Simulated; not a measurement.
Basis sets compared for trans-[FeBr2(NCMe)4]+ (C₈H₁₂Br₂FeN₄⁺). Charge 1, multiplicity 6. Geometry PBE-D4/def2-SVP. The program on 2 threads of AMD EPYC 7R13 on a shared host and a share (18 GiB) of an NVIDIA H100 80GB HBM3; times are rough, and most runs start from earlier orbitals.

Cartesian coordinates in Å:
```
Br 0.4717 0.9182 -2.1827
Br -0.4758 -0.9198 2.1990
C -2.0671 -2.1938 -1.3776
C -2.9745 -3.1419 -1.9921
C 2.0696 2.1913 1.3764
C 2.9747 3.1507 1.9765
C -2.5027 2.1402 0.3635
C -3.5891 3.0859 0.5223
C 2.4995 -2.1481 -0.3539
C 3.5905 -3.0878 -0.5163
Fe -0.0013 -0.0039 0.0075
N -1.3377 -1.4297 -0.8836
N 1.3422 1.4181 0.8937
N -1.6271 1.3805 0.2363
N 1.6212 -1.3919 -0.2247
H -3.4730 -2.6801 -2.8678
H -3.7449 -3.4625 -1.2624
H -2.4136 -4.0351 -2.3335
H 3.8732 3.2770 1.3397
H 3.2877 2.8048 2.9820
H 2.4715 4.1332 2.0774
H -3.3981 3.9930 -0.0855
H -3.6899 3.3763 1.5873
H -4.5413 2.6273 0.1878
H 3.8812 -3.1563 -1.5838
H 3.2852 -4.0915 -0.1581
H 4.4681 -2.7539 0.0728
```

Single mean-field runs in def2-TZVP are fitted with def2-universal-jkfit. Another isomer (sextet) lies 0.09 eV lower at PBE-D4/def2-SVP; other spin states weren't run for this one.

```
           level  functions  energy (Eh)  HOMO (eV)  LUMO (eV)  wall time
 PBE-D4/def2-SVP        323   -6940.1891      -8.00      -7.82        7 s
PBE0-D4/def2-SVP        323   -6940.3977      -9.56      -6.50       10 s
```

Question: Estimate the rows for PBE-D4/def2-TZVP (with forces), PBE0-D4/def2-TZVP.

Answer: 
| level | functions | energy (Eh) | HOMO (eV) | LUMO (eV) | wall time |
| --- | --- | --- | --- | --- | --- |
| PBE-D4/def2-TZVP (with forces) | 585 | -6941.5706 | -8.14 | -7.96 | 9 s |
| PBE0-D4/def2-TZVP | 585 | -6941.7709 | -9.74 | -6.57 | 11 s |
